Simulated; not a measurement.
Two members of one family (Series Mo2(O2CR)4L2), computed with an electronic-structure code in the gas phase; def2 core potentials for Mo, no spin–orbit coupling. Binding counts from free atoms in the multiplicity of their measured ground term, without zero-point energy. The structures are stationary points that may keep the symmetry of their start. Remarks come from the PBE and PBE0 runs and from stability tests at other levels; not every state was tested.

First: Mo2(O2CH)4 (singlet, charge 0, PBE-D4/def2-SVP geometry).

```xyz
18

Mo    0.486   -0.604   -0.711
Mo   -0.485    0.603    0.711
O     2.258   -0.612    0.402
C     2.249    0.042    1.499
H     3.174    0.062    2.115
O     1.221    0.676    1.920
O    -0.125   -2.357    0.254
C    -0.832   -2.214    1.310
H    -1.174   -3.124    1.849
O    -1.163   -1.068    1.773
O    -1.221   -0.677   -1.920
C    -2.248   -0.042   -1.500
H    -3.173   -0.057   -2.118
O    -2.258    0.612   -0.401
O     1.162    1.067   -1.772
C     0.831    2.213   -1.310
H     1.173    3.123   -1.850
O     0.125    2.356   -0.254
```

| level | HOMO (eV) | LUMO (eV) | gap (eV) | binding per atom (eV) |
| --- | --- | --- | --- | --- |
| PBE-D4/def2-SVP | -4.89 | -2.54 | 2.35 | 5.47 |
| PBE-D4/def2-TZVP | -4.84 | -2.55 | 2.28 | 5.34 |
| r2SCAN-D4/def2-TZVP | -4.79 | -2.48 | 2.31 | 5.06 |
| PBE0-D4/def2-SVP | -5.60 | -1.78 | 3.82 | 5.09 |
| PBE0-D4/def2-TZVP | -5.49 | -1.75 | 3.74 | 4.99 |

Remarks: restricted SCF unstable in HF.

Second: Mo2(O2CCF3)4 (singlet, charge 0, PBE-D4/def2-SVP geometry).

Cartesian coordinates in Å:
```
Mo -0.670 -0.797 0.183
Mo 0.644 0.797 -0.253
O 0.062 -1.925 -1.411
C 0.985 -1.390 -2.109
C 1.609 -2.213 -3.250
F 2.666 -2.903 -2.768
F 0.721 -3.084 -3.749
F 2.037 -1.409 -4.236
O 1.458 -0.229 -1.875
O -2.150 -0.006 -1.055
C -1.868 1.086 -1.652
C -2.952 1.739 -2.526
F -2.398 2.465 -3.507
F -3.750 0.807 -3.069
F -3.705 2.555 -1.758
O -0.753 1.690 -1.519
O -1.481 0.227 1.810
C -1.006 1.387 2.046
C -1.523 2.149 3.278
F -2.799 1.828 3.534
F -1.434 3.473 3.089
F -0.771 1.815 4.350
O -0.084 1.923 1.345
O 0.728 -1.691 1.448
C 1.845 -1.089 1.578
C 2.886 -1.677 2.547
F 2.745 -3.006 2.646
F 4.129 -1.396 2.132
F 2.706 -1.131 3.769
O 2.125 0.005 0.984
```

Question: Estimate how these quantities change from the first to the second (second minus first).

Answer: 
| level | Δ HOMO (eV) | Δ LUMO (eV) | Δ gap (eV) | Δ binding per atom (eV) |
| --- | --- | --- | --- | --- |
| PBE-D4/def2-SVP | -1.04 | -1.02 | 0.02 | 0.01 |
| PBE-D4/def2-TZVP | -1.11 | -1.08 | 0.03 | -0.05 |
| r2SCAN-D4/def2-TZVP | -1.18 | -1.15 | 0.03 | -0.05 |
| PBE0-D4/def2-SVP | -1.21 | -1.18 | 0.02 | 0.00 |
| PBE0-D4/def2-TZVP | -1.20 | -1.17 | 0.03 | -0.03 |

Remarks: restricted SCF unstable in HF.

Run times: 25 timed runs behind this (inputs of 18 to 30 atoms) needed 6 to 84 s of wall time each (median 19 s), on 2 to 4 threads of AMD EPYC 7R13 or Arm Neoverse V1, plus one NVIDIA H100 GPU for 13 of the runs. Among them: PBE-D4/def2-SVP single point (5 runs), 6 to 22 s each on 2 to 4 threads, plus one NVIDIA H100 GPU for one of the runs; r2SCAN-D4/def2-TZVP single point (3 runs), 16 to 32 s each on 2 to 4 threads, plus one NVIDIA H100 GPU for 2 of the runs; PBE0-D4/def2-TZVP single point (5 runs), 15 to 40 s each on 2 to 4 threads, plus one NVIDIA H100 GPU for 4 of the runs; PBE-D4/def2-SVP relaxation (2 runs), 30 to 31 s each on 2 to 4 threads, plus one NVIDIA H100 GPU for one of the runs. This isn't a like-for-like benchmark. The hosts and some GPUs were shared, so the times are rough. The program was a development build.
